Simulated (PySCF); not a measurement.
States of one metal complex from SC-NEVPT2 in the d shell, PySCF, above the ground state:

```json
{"2S+1": "2", "degeneracy": "1", "energy / cm⁻¹": "0", "f (electric dipole)": "–"}
{"2S+1": "2", "degeneracy": "2", "energy / cm⁻¹": "5317", "f (electric dipole)": "0"}
{"2S+1": "2", "degeneracy": "2", "energy / cm⁻¹": "22288", "f (electric dipole)": "1.1e-03"}
```

**Question.** Which of these complexes, all computed at model or optimised geometries, gave the data?
A. [V(CN)6]2- (d1, octahedral)
B. TiF3 (d1, trigonal planar)
C. [Cu(NCO)4]2- (d9, tetrahedral)
D. [MnF4]2+ (d1, tetrahedral)

**Answer.** B. TiF3 (d1, trigonal planar) has 2A1', then 2E'' at 5317, 2E' at 22288 cm⁻¹ (NEVPT2). The others: [V(CN)6]2- (d1, octahedral) has 2T2g, then 2Eg at 41547 cm⁻¹ (NEVPT2); [Cu(NCO)4]2- (d9, tetrahedral) has 2B2 (from 2T2), then 2E (from 2T2) at 7599, 2B1 (from 2E) at 8530 cm⁻¹ (NEVPT2); [MnF4]2+ (d1, tetrahedral) has 2E, then 2T2 at 18455 cm⁻¹ (NEVPT2).

The d shell alone is too small an active space for [V(CN)6]2- (an active orbital has only 0.61 squared overlap with the free ion's shell): its levels, fitted parameters, g values and moments show what this model gives and aren't sound predictions.

The d shell alone is too small an active space for [MnF4]2+ (an active orbital has only 0.56 squared overlap with the free ion's shell): its levels, fitted parameters, g values and moments show what this model gives and aren't sound predictions.

On TiF3: NEVPT2 lifts 2E'' from 3139 to 5317 cm⁻¹; on the d shell alone such lifts tend to overshoot. NEVPT2 on the d shell alone tends to put d–d bands too high for such charged or covalently bound ions.

Run times: 4 timed runs behind this (inputs of 4 to 13 atoms) took 3.1 to 55 s of wall time each, on one thread of Arm Neoverse V1 or Arm Neoverse V2. The hosts were shared with other jobs, which can slow a run.
